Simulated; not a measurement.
Reaction (formal exchange of groups at the Si–B bond): `CB(C)[SiH2]N` + `CC1=CS1` → `N[SiH2]C1=CS1` + `CB(C)C`

Isolated molecules relaxed with PBE0-D4/def2-TZVP; ΔE leaves out vibrations. CCSD(T)/CBS is the MP2 limit (def2-TZVPP, def2-QZVPP) plus CCSD(T) − MP2 in def2-TZVPP, frozen cores. DFT in def2-TZVPP. One conformer a species, not always the lowest.

`CB(C)[SiH2]N`:

```xyz
15

C     1.303    0.961   -0.611
B     0.092   -0.025   -0.599
C    -0.460   -0.603   -1.943
Si   -0.782   -0.604    1.139
N    -0.327    0.171    2.621
H     1.459    1.482   -1.560
H     2.189    0.320   -0.466
H     1.323    1.678    0.214
H    -0.995   -1.553   -1.869
H    -1.203    0.137   -2.281
H     0.286   -0.664   -2.741
H    -2.261   -0.429    1.022
H    -0.520   -2.070    1.296
H     0.631    0.134    2.931
H    -0.734    1.065    2.847
```

`CC1=CS1`:

```xyz
8

C     1.115   -0.120    0.079
C    -0.335   -0.060   -0.063
C    -1.480    0.491    0.032
S    -1.658   -1.189   -0.677
H     1.393   -0.956    0.726
H     1.502    0.808    0.503
H     1.579   -0.291   -0.896
H    -2.116    1.316    0.297
```

`N[SiH2]C1=CS1`:

Z-matrix (Å, degrees):
```
Si
C 1 1.844
N 1 1.707 2 115.2
H 1 1.482 2 105.8 3 -120.7
H 1 1.482 2 105.8 3 120.7
S 2 1.907 1 133.1 3 180.0
C 2 1.281 1 162.1 3 -0.0
H 3 1.006 1 121.3 2 -75.6
H 3 1.006 1 121.3 2 75.6
H 7 1.077 2 148.0 1 0.0
```

`CB(C)C`:

Z-matrix (Å, degrees):
```
C
B 1 1.569
H 1 1.092 2 115.0
H 1 1.094 2 113.3 3 -126.8
H 1 1.101 2 106.5 3 117.9
C 2 1.568 1 119.6 3 158.5
C 2 1.568 1 120.6 3 -23.6
H 6 1.101 2 105.8 1 -93.9
H 6 1.093 2 114.1 1 150.3
H 6 1.093 2 114.6 1 22.8
H 7 1.101 2 106.3 1 -84.1
H 7 1.093 2 114.2 1 159.4
H 7 1.093 2 114.2 1 32.3
```

```json
{"level": "r2SCAN", "ΔE (kcal/mol)": "-21.6"}
{"level": "PBE0", "ΔE (kcal/mol)": "-19.4"}
{"level": "MP2/def2-TZVPP", "ΔE (kcal/mol)": "-23.5"}
{"level": "SCS-MP2/def2-TZVPP", "ΔE (kcal/mol)": "-23.1"}
```

Problem. What does CCSD(T)/CBS give? (Best estimate.)

Solution. The calculation gave: -22.2 kcal/mol. The listed levels differ from it by 0.6, 2.8, -1.3, -0.9 kcal/mol.

Largest T1 diagnostic among the species: 0.012.

CCSD(T)/CBS has its own doubt, a few kJ/mol and more with outer-core shells, so smaller differences from it don't rank the levels.

Wall-clock times of runs on species here (8 to 15 atoms): PBE0-D4/def2-TZVPP single point (4 runs), 1.4 to 3.8 s each; MP2/def2-QZVPP single point (4 runs), 12 to 26 s each; PBE0-D4/def2-TZVP relaxation (4 runs), 8.5 to 60 s each; PBE0-D4/def2-TZVP vibrational analysis (3 runs), 69 s to 3.1 min each; CCSD(T)/def2-TZVPP single point (4 runs), 26 s to 7.3 min each. They ran on 2 to 4 threads of various Arm Neoverse and Intel Xeon processors (where recorded). Some hosts were shared, and the program was a development build.
